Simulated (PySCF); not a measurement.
**Computed structure and properties of [W(C4H4)(CO)3]+**

System: [W(C4H4)(CO)3]+ (quartet); start: template (Cs). Method: PySCF 2.14.0, UKS r2SCAN, W def2-SVP with ECP60, C def2-SVP, H def2-SVP, O def2-SVP; non-relativistic Hamiltonian with scalar-relativistic core potentials where named; density fitting; no spin-orbit coupling.

Input of the relaxation:

```python
mol = gto.M(atom='''
W      0.00000     0.00000     0.09908
C      1.03000     0.00000     1.99768
C      0.00000     1.03000     1.99768
C     -1.03000     0.00000     1.99768
C      0.00000    -1.03000     1.99768
H      2.12000     0.00000     2.04768
H      0.00000     2.12000     2.04768
H     -2.12000     0.00000     2.04768
H      0.00000    -2.12000     2.04768
C      1.60660     0.00000    -1.07042
O      2.53640     0.00000    -1.74712
C     -0.80330     1.39140    -1.07042
O     -1.26820     2.19660    -1.74712
C     -0.80330    -1.39140    -1.07042
O     -1.26820    -2.19660    -1.74712''',
    basis={'W': 'def2-SVP', 'C': 'def2-SVP', 'H': 'def2-SVP', 'O': 'def2-SVP'},
    ecp={'W': 'def2-SVP'},
    charge=1, spin=3)
mf = dft.UKS(mol, xc='R2SCAN')
mf.grids.atom_grid = (50, 194)
mf = mf.density_fit()  # fitting sets: W def2-universal-JKFIT, C def2-universal-JKFIT, H def2-universal-JKFIT, O def2-universal-JKFIT
mf.conv_tol = 1e-08; mf.max_cycle = 55
mf.kernel(dm0)  # dm0: converged density of the start geometry
# quasi-Newton relaxation in Cartesian coordinates to a largest gradient under 0.00045 Eh/bohr, steps kept in the point group
```

Run from Python with OMP_NUM_THREADS=4; the lines above give its settings. Where DIIS fails, smearing, a level shift and second-order steps follow.
It took 10 min on 4 threads of Arm Neoverse V1, with other jobs on the host, from the converged density of the start.

Course of the relaxation:

```tsv
step	energy above end (eV)	largest force component within the symmetry (eV/Å)
0	1.0233	2.833
1	0.5091	1.790
2	0.2380	0.993
3	0.1710	0.601
4	0.1362	0.395
5	0.0819	0.230
6	0.0557	0.286
7	0.0409	0.549
13	0.0007	0.039
14	0.0005	0.020
15	0.0004	0.010
16	0.0002	0.009
17	0.0001	0.012
18	0.0000	0.019
```
(The steps between are left out.)

Relaxed geometry (Cs):

```xyz
15

W     0.0081    0.0000   -0.1557
C     1.0175    0.0000    1.7876
C    -0.0312    1.0307    1.8608
C    -1.0390    0.0000    1.9623
C    -0.0312   -1.0307    1.8608
H     2.0936    0.0000    1.9704
H    -0.0351    2.1144    1.9978
H    -2.1248    0.0000    2.0926
H    -0.0351   -2.1144    1.9978
C     1.8600    0.0000   -1.0568
O     2.8960    0.0000   -1.5356
C    -0.8945    1.6601   -1.0162
O    -1.3949    2.5827   -1.4608
C    -0.8945   -1.6601   -1.0162
O    -1.3949   -2.5827   -1.4608
```

```csv
contact,Å
W1–C2 (C4H4),2.190
W1–C10 (CO),2.060
W1–C12 (CO),2.076
W1–C14 (CO),2.076
```

On the finer grid (75, 302):

```json
{"HOMO": "-10.68 eV", "LUMO": "-9.52 eV", "Dipole about the centre of mass": "2.55 D", "Spin squared": "3.763", "Set of Mulliken populations of W1 outside the core potential": "s 2.63, p 6.14, d 4.56, f 0.07", "D3(BJ) dispersion energy (not in the energies)": "-0.148 eV"}
```

```json
{"atom": "W1", "Mulliken (e)": "0.60", "Löwdin (e)": "-0.26", "spin (e)": "1.83"}
{"atom": "C2", "Mulliken (e)": "-0.10", "Löwdin (e)": "0.02", "spin (e)": "0.03"}
{"atom": "C3", "Mulliken (e)": "-0.09", "Löwdin (e)": "0.03", "spin (e)": "0.05"}
{"atom": "C4", "Mulliken (e)": "0.06", "Löwdin (e)": "0.07", "spin (e)": "0.23"}
{"atom": "C5", "Mulliken (e)": "-0.09", "Löwdin (e)": "0.03", "spin (e)": "0.05"}
{"atom": "H6", "Mulliken (e)": "0.11", "Löwdin (e)": "0.08", "spin (e)": "0.00"}
{"atom": "H7", "Mulliken (e)": "0.11", "Löwdin (e)": "0.08", "spin (e)": "0.00"}
{"atom": "H8", "Mulliken (e)": "0.11", "Löwdin (e)": "0.08", "spin (e)": "-0.01"}
{"atom": "H9", "Mulliken (e)": "0.11", "Löwdin (e)": "0.08", "spin (e)": "0.00"}
{"atom": "C10", "Mulliken (e)": "0.01", "Löwdin (e)": "0.12", "spin (e)": "0.10"}
{"atom": "O11", "Mulliken (e)": "0.04", "Löwdin (e)": "0.14", "spin (e)": "0.19"}
{"atom": "C12", "Mulliken (e)": "0.02", "Löwdin (e)": "0.12", "spin (e)": "0.09"}
{"atom": "O13", "Mulliken (e)": "0.05", "Löwdin (e)": "0.14", "spin (e)": "0.17"}
{"atom": "C14", "Mulliken (e)": "0.02", "Löwdin (e)": "0.12", "spin (e)": "0.09"}
{"atom": "O15", "Mulliken (e)": "0.05", "Löwdin (e)": "0.14", "spin (e)": "0.17"}
```

No frequency check is given here. The steps kept the symmetry Cs of the start, so a lower state may lie off it.

Rigid scan of C4H4 along the line from its metal, all other atoms held (where the atom bridges, its other bond changes as well):

(distance to the ring centre (Å), energy (eV)): (1.80, 1.691), (1.90, 0.663), (2.00, 0.149), (2.10, 0.000), (2.20, 0.103), (2.30, 0.370), (2.40, 0.734), (2.55, 1.351)

Taking off one CO (charge 0, singlet; the rest: quartet) in vacuum, both parts rigid, costs 2.17 eV; the small basis without counterpoise inflates it.

Rigid scan of CO along the line from its metal, all other atoms held (where the atom bridges, its other bond changes as well):

(distance to C10 (Å), energy (eV)): (1.76, 1.125), (1.86, 0.430), (1.96, 0.098), (2.06, 0.000), (2.16, 0.048), (2.26, 0.180), (2.46, 0.544), (2.76, 1.068), (3.16, 1.530), (3.66, 1.828)

One start shape was tried, so this needn't be the lowest isomer.

Open shells may have lower solutions than the one found.
